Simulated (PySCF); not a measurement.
C₃H₈OSi. Atoms are numbered in the order given.

```xyz
13

Si     0.8573    -0.0102     0.0000
C      0.2695    -1.7756     0.0000
C     -1.0330    -2.0824     0.0000
O     -0.5165     0.9346     0.0000
C     -0.4975     2.3406     0.0000
H      1.6939     0.2901     1.2043
H      1.6939     0.2901    -1.2043
H      1.0052    -2.5916     0.0000
H     -1.3873    -3.1203     0.0000
H     -1.7968    -1.2964     0.0000
H      0.0108     2.7446     0.8958
H     -1.5349     2.7096     0.0000
H      0.0108     2.7446    -0.8958
```
Charge 0, spin multiplicity 1.

Geometry: ωB97X-D3(BJ)/def2-SVP. One conformer was computed; it need not be the lowest.

Vertical ionisation energy (IE) and electron affinity (EA) in eV. Rows of orbital energies are one-electron estimates. Where ΔSCF, EOM or ADC give a negative EA the extra electron is unbound and the value depends on the basis.

```tsv
level	IE	EA
−ε(HOMO), −ε(LUMO), M06-2X/def2-TZVP (PySCF)	___	___
−ε(HOMO), −ε(LUMO), PBE/def2-TZVP (PySCF)	6.51	1.41
```

### Question
What belongs in the gaps? (An estimate is asked for; the answer gives what the named calculation found.)

### Answer

- −ε(HOMO), −ε(LUMO), M06-2X/def2-TZVP (PySCF), IE: 9.05
- −ε(HOMO), −ε(LUMO), M06-2X/def2-TZVP (PySCF), EA: -0.56
